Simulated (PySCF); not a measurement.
```xyz
8

B      1.7098     0.3860    -0.1264
N      0.3130     0.0753    -0.0943
Si    -1.4040    -0.3161     0.0550
H      2.0388     1.5344    -0.1115
H      2.4925    -0.5159    -0.1698
H     -1.4546    -0.3559     1.5521
H     -1.5696    -1.6380    -0.5770
H     -2.1260     0.8301    -0.5281
```

Charge 1, multiplicity 3.

**Question.** Give the Mulliken and meta-Löwdin atomic charges from B3LYP-D3(BJ)/def2-TZVP run with PySCF.

**Answer.** 
| atom | Mulliken (e) | meta-Löwdin (e) |
|---|---|---|
| B1 | 0.06 | 0.15 |
| N2 | 0.09 | -0.06 |
| Si3 | 0.32 | 0.69 |
| H4 | 0.13 | 0.11 |
| H5 | 0.13 | 0.11 |
| H6 | 0.10 | 0.02 |
| H7 | 0.08 | -0.01 |
| H8 | 0.08 | -0.01 |
